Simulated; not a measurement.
BCl2(OMe) (CH3BCl2O). Total charge 0; singlet. Geometry relaxed at B3LYP-D4/def2-SVP.

```tsv
atom	x (Å)	y (Å)	z (Å)
B1	-1.269	0.318	0.062
Cl2	-0.966	1.951	-0.572
Cl3	-2.921	-0.152	0.465
O4	-0.296	-0.574	0.245
C5	1.090	-0.407	-0.006
H6	1.427	-1.231	-0.651
H7	1.632	-0.462	0.950
H8	1.304	0.556	-0.493
```

(1) Estimate the harmonic wavenumbers at RKS B3LYP-D4/def2-SVP (unscaled). Is this a minimum?

Results:

(1) 36, 145, 217, 261, 406, 518, 540, 971, 1029, 1183, 1186, 1396, 1473, 1474, 1514, 3039, 3131, 3141 cm⁻¹. Yes, no mode is imaginary beyond noise. Zero-point energy 129.6 kJ/mol. Hardware: 4 threads of Arm Neoverse V1 on a shared host. Wall time 39 s.
